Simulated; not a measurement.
A set of 12 reactions (ligand exchange), with CCSD(T)/CBS values in kJ/mol:

```
                                                              reaction      ΔE
`B[O][Al]([Cl])[Cl]` + `N[SiH2]F` → `BN[SiH2]F` + `[OH][Al]([Cl])[Cl]`     4.2
         `F[Si](Cl)(Cl)[GeH3]` + H₂Te → `[GeH3][TeH]` + `F[SiH](Cl)Cl`   -52.5
                            `OC#C[SeH]` + H₂Se → `[SeH][SeH]` + `C#CO`   -41.7
                      `OB[NH][GaH2]` + `CNC` → `C[N](C)[GaH2]` + `NBO`   -19.8
                             `CBCOC` + `N[SiH3]` → `CBN[SiH3]` + `COC`  -128.5
                           `CO[SiH2][GeH3]` + NH₃ → `CO[SiH2]N` + GeH₄   -54.9
             `FC([SiH3])Cl` + `NN[SiH3]` → `NN([SiH3])[SiH3]` + `FCCl`   -76.6
             `B[SiH2]B[SiH2]C` + `CSC=N` → `BN=CSC` + `C[SiH2]B[SiH3]`  -128.8
                            `OC[SiH](O)S` + H₂S → `O[SiH](S)S` + CH₃OH   -72.4
       `F[Si](Cl)(Cl)[GeH3]` + `NCS` → `SC[NH][GeH3]` + `F[SiH](Cl)Cl`     1.0
                  `FBN[SiH3]` + `[OH][MgH]` → `[MgH][O][SiH3]` + `NBF`   -79.9
                   `[F][Al]([F])[F]` + `BS` → `B[S][Al]([F])[F]` + H–F    63.4
```

Program: an electronic-structure code. Geometries: PBE0-D4/def2-TZVP. ΔE: electronic, gas phase. CCSD(T)/CBS is the MP2 limit (def2-TZVPP, def2-QZVPP) plus CCSD(T) − MP2 in def2-TZVPP, frozen cores. This one scheme is used for every species. Functionals use def2-TZVPP. B3LYP here is the variant with VWN-RPA as its local correlation; programs differ in this. Elements past krypton have def2 core potentials. For Ga, Ge, Mg, Se, Te outer-core shells are correlated without core-valence functions, which leaves a few kJ/mol of doubt a bond. Scalar relativity is left out up to krypton. Each species was taken in one conformer, which may not be the lowest. Close contacts that the SMILES don't draw, and that count in the energies: Ga···O 2.21 Å in `OB[NH][GaH2]`; H···Al 1.92 Å in `B[S][Al]([F])[F]`.

Task: Give the mean, mean absolute and largest difference (level minus CCSD(T)/CBS, kJ/mol) for: PBE-D4, r2SCAN-D4, PBE0-D4, B3LYP-D4, ωB97M-V, B2PLYP, PBE, PBE0, SCS-MP2/def2-TZVPP, CCSD/def2-TZVPP, HF/def2-QZVPP, MP2/def2-QZVPP, SCS-MP2/def2-QZVPP, MP2/CBS(def2). (Best estimate.)

Result: the program gave:
```csv
level,mean,mean absolute,largest
PBE-D4,2.5,7.6,14.0
r2SCAN-D4,0.5,2.9,-10.2
PBE0-D4,1.6,4.5,11.5
B3LYP-D4,0.2,4.7,-15.2
ωB97M-V,1.0,3.2,-7.4
B2PLYP,-0.7,4.3,15.7
PBE,2.7,6.8,14.3
PBE0,1.7,4.0,11.5
SCS-MP2/def2-TZVPP,-1.8,6.0,11.6
CCSD/def2-TZVPP,1.2,3.7,11.0
HF/def2-QZVPP,-1.0,12.4,40.1
MP2/def2-QZVPP,-3.0,4.0,-8.3
SCS-MP2/def2-QZVPP,-2.3,5.2,10.1
MP2/CBS(def2),-3.1,3.8,-8.7
```

The largest T1 diagnostic in the set is 0.015, for `BN=CSC` (customary mark 0.02).

CCSD(T)/CBS is a level of theory with its own doubt, and the functionals carry their triple-zeta basis error, so these figures describe this set and don't rank the functionals.

Wall times of runs on species here (2 to 15 atoms): PBE-D4/def2-TZVPP single point (46 runs), 0.2 to 4.4 s each on 2 to 4 threads; B3LYP-D4/def2-TZVPP single point (46 runs), 0.25 to 8.5 s each on 2 to 4 threads; B97M-V/def2-TZVPP single point (39 runs), 0.45 to 13 s each on 2 to 4 threads; PBE0-D4/def2-TZVP relaxation (45 runs), 0.6 s to 2.1 min each on 2 to 4 threads, plus one NVIDIA H100 GPU for one of the runs; MP2/def2-QZVPP single point (29 runs), 6 to 40 s each on 2 to 4 threads; PBE0-D4/def2-TZVP vibrational analysis (38 runs), 1.2 s to 2.8 min each on 2 to 4 threads. They ran on various AMD EPYC, Arm Neoverse and Intel Xeon processors (where recorded). Some hosts and some GPUs were shared with other jobs. The program was a development build.
